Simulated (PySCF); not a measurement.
CH₃BO, triplet, at a GFN2-xTB geometry (a higher spin typed on purpose: for a closed-shell molecule this is an excited state). Base run: M062X/pcseg-1 in PySCF.

Input for PySCF:
```python
from pyscf import gto, scf, dft

mol = gto.Mole()
mol.atom = '''
    B    -1.217552   -0.068170   -0.396021
    H    -1.851941   -0.292983    0.591343
    H    -1.697534    0.981410   -0.750546
    H    -1.173623   -0.665544   -1.429990
    O     1.176999    0.325613    0.334961
    C     0.232478   -0.381156    0.148268
'''
mol.basis = 'pcseg-1'
mol.charge = 0
mol.spin = 2
mol.verbose = 4
mol.build()

mf = dft.UKS(mol)
mf.xc = 'm062x'
mf.kernel()
mf.analyze()
```

Variants of this job, named by their change:

| change | ΔE vs base (mEh) | fitting functions | dipole (D) |
|---|---|---|---|
| base | 0.000 | - | 2.46 |
| auxbasis = def2-universal-jfit | 0.619 | 180 | 2.46 |
| auxbasis = autoaux | 0.090 | 411 | 2.46 |
| auxbasis = def2-tzvp-ri | -0.061 | 273 | 2.46 |
| auxbasis = cc-pvqz-jkfit | -0.009 | 471 | 2.46 |
| exchange = seminumerical (SGX) (with mf = sgx.sgx_fit(mf, auxbasis='def2-universal-jfit'); with mf.with_df.dfj = True) | -0.116 | 180 | 2.46 |
| auxbasis = cc-pvtz-ri | -0.093 | 333 | 2.46 |
| auxbasis = def2-svp-ri | -5.465 | 186 | 2.46 |
| auxbasis = even-tempered beta=3.0 | -0.201 | 317 | 2.46 |
| auxbasis = default (with mf = mf.density_fit()) | 0.003 | 439 | 2.46 |

A fitting set is made for a task (jfit for Coulomb, jkfit for Coulomb and exchange, ri for correlation) and for a family of orbital bases.

Open shells are given as the SCF converged; they aren't shown to be the lowest states, and a large step between rows can be another state.
